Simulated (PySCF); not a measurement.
**How methods differ on the ionisation energy of Hs⁹¹⁺**

Hs⁹¹⁺ [Ne] 3s2 3p5 (2P) → Hs⁹²⁺ [Ne] 3s2 3p4 (3P), as a difference of total energies. All numbers are calculated (PySCF 2.14, the spin-free X2C one-electron Hamiltonian (Gaussian nucleus), in an uncontracted even-tempered set (16 s from 37 bohr⁻², ratio 2.5; 13 p from 48 bohr⁻², ratio 2.5; 4 d from 190 bohr⁻², ratio 2.7; 4 f from 280 bohr⁻², ratio 2.7)). Correlated levels: outer shells: 1s2 frozen; virtual orbitals above 40 to 60 times the deepest correlated orbital energy dropped. The calculations carry no spin-orbit coupling.

```tsv
method	ionisation energy (eV)
UHF	15069.4
MP2 (outer shells)	15070.9
SCS-MP2 (outer shells)	15070.9
CCSD (outer shells)	15070.9
CCSD(T) (outer shells)	15070.9
```

Spin-orbit coupling is strong in these open shells (close to jj coupling). The scalar numbers leave it out and a first-order estimate fails, so it can dominate the gap to the real levels.

Breit and QED terms and the two-electron picture change are absent.

For comparison: 14400 ± 300 eV (theoretical estimate listed by NIST; NIST Atomic Spectra Database, ionization energies).
